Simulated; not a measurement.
Reactions of H$_{5}$OPSSi, SMILES `O[SiH2]PS`.

Calculated with an electronic-structure code (gas phase, PBE0-D4/def2-TZVP geometries, no zero-point term in ΔE). CCSD(T)/CBS adds triple-zeta CCSD(T) − MP2 to the extrapolated MP2 energy (def2 sets, frozen cores). This one scheme is used for every species. DFT in def2-TZVPP. Elements past krypton have def2 core potentials. For Ga, I, Se, Sn outer-core shells are correlated without core-valence functions, which leaves a few kJ/mol of doubt a bond. Scalar relativity is left out up to krypton. Each species was taken in one conformer, which may not be the lowest. Close contacts that the SMILES don't draw, and that count in the energies: Ga···S 2.53 Å in `S[PH][GaH2]`.

```csv
reaction,PBE0-D4 (kJ/mol),HF/CBS(def2) (kJ/mol)
`O[SiH2]PS` + `[NH2][SnH2][OH]` → `OPS` + `[NH2][SnH2][SiH2]O`,1,23
`O[SiH2]PS` + `NC([SiH3])N[SiH3]` → `[SiH3]NPS` + `NC([SiH3])[SiH2]O`,-44,-62
`O[SiH2]PS` + `[OH][Al]([SH])[SH]` → `O[SiH2]PO` + `[SH][Al]([SH])[SH]`,57,52
`O[SiH2]PS` + `NC=O` → `O=CN[SiH2]O` + `PS`,-38,-68
`O[SiH2]PS` + `C[Se][GaH2]` → `S[PH][GaH2]` + `C[Se][SiH2]O`,12,33
`O[SiH2]PS` + `C=C(O)F` → `C=C(F)[SiH2]O` + `OPS`,-9,-34
`O[SiH2]PS` + HI → `O[SiH2]I` + `PS`,-65,-87
`O[SiH2]PS` + `CN[SiH3]` → `CN([SiH3])[SiH2]O` + `PS`,-40,-60
`O[SiH2]PS` + `OCF` → `O[SiH2]OCF` + `PS`,-66,-109
`O[SiH2]PS` + `C[SiH2][NH][AlH2]` → `C[SiH2]NPS` + `O[SiH2][AlH2]`,131,135
```

Give the CCSD(T)/CBS values in the same order. (Best estimate.)

The program gave: 11, -53, 59, -52, 10, -30, -70, -51, -80, 140 kJ/mol.

Largest T1 diagnostic: 0.016, for `NC=O`.

Wall-clock times of runs on species here (2 to 15 atoms): PBE0-D4/def2-TZVPP single point (27 runs), 0.3 to 14 s each on 2 to 4 threads, plus one NVIDIA H100 GPU for 2 of the runs; PBE0-D4/def2-TZVP vibrational analysis (18 runs), 3.6 s to 4 min each on 2 to 4 threads. They ran on various AMD EPYC, Arm Neoverse and Intel Xeon processors (where recorded). Some hosts and some GPUs were shared, and the program was a development build.
